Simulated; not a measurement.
Minus the highest occupied eigenvalue as an estimate of the ionisation energy, Nb to Nb19+. The LB94 potential has the -1/r tail that LDA and GGA lack but no energy functional. All-electron calculation, scalar-relativistic Kohn-Sham, LB94 model potential, spin-polarised, spherical densities, finite nucleus; open shells are filled with parallel spins first (spin-orbit coupling, left out, can overturn this in heavy ions); Fermi nuclear charge, rms radius 4.324 fm. Program: a radial shooting solver on a logarithmic mesh with Libxc functionals.

\begin{tabular}{lrrrrrr}
species & configuration & HOMO & -e(HOMO) (eV) & <r> (bohr) & IE, NIST (eV) & kind \\ \hline
Nb & [Kr] 4d4 5s1 & 4d up & 7.620 & 2.09 & 6.759 & exp. \\
Nb+ & [Kr] 4d4 & 4d up & 15.224 & 1.99 & 14.320 & semi-emp. \\
Nb2+ & [Kr] 4d3 & 4d up & 25.944 & 1.82 & 25.040 & semi-emp. \\
Nb3+ & [Kr] 4d2 & 4d up & 38.120 & 1.70 & 37.61 & exp. \\
Nb4+ & [Kr] 4d1 & 4d up & 51.559 & 1.60 & 50.573 & exp. \\
Nb5+ & [Kr] & 4p & 102.63 & 1.23 & 102.07 & semi-emp. \\
Nb6+ & [Ar] 3d10 4s2 4p5 & 4p down & 120.63 & 1.20 & 119.1 & exp. \\
Nb7+ & [Ar] 3d10 4s2 4p4 & 4p down & 139.39 & 1.16 & 136 & theory \\
Nb8+ & [Ar] 3d10 4s2 4p3 & 4p up & 160.30 & 1.15 & 159 & semi-emp. \\
Nb9+ & [Ar] 3d10 4s2 4p2 & 4p up & 180.26 & 1.12 & 180 & theory \\
Nb10+ & [Ar] 3d10 4s2 4p1 & 4p up & 200.90 & 1.09 & 200.3 & semi-emp. \\
Nb11+ & [Ar] 3d10 4s2 & 4s & 251.48 & 1.01 & 246.1 & semi-emp. \\
Nb12+ & [Ar] 3d10 4s1 & 4s up & 274.96 & 0.995 & 268.59 & exp. \\
Nb13+ & [Ar] 3d10 & 3d & 479.89 & 0.422 & 483 & semi-emp. \\
Nb14+ & [Ar] 3d9 & 3d down & 529.14 & 0.413 & 530 & theory \\
Nb15+ & [Ar] 3d8 & 3d down & 579.95 & 0.405 & 581 & theory \\
Nb16+ & [Ar] 3d7 & 3d down & 632.26 & 0.397 & 636 & theory \\
Nb17+ & [Ar] 3d6 & 3d down & 685.98 & 0.390 & 688 & theory \\
Nb18+ & [Ar] 3d5 & 3d up & 752.91 & 0.381 & 758 & theory \\
Nb19+ & [Ar] 3d4 & 3d up & 810.71 & 0.374 & 816 & theory \\
\end{tabular}

Reference values: NIST Atomic Spectra Database (exp. = measured, semi-emp. = semi-empirical, theory = theoretical value adopted there). Open shells are spherical and high-spin; term and fine-structure splittings are not resolved.

Timing: 20 timed runs behind this took 0.15 to 5.4 s of wall time each (median 0.2 s), on one thread (processor not recorded).
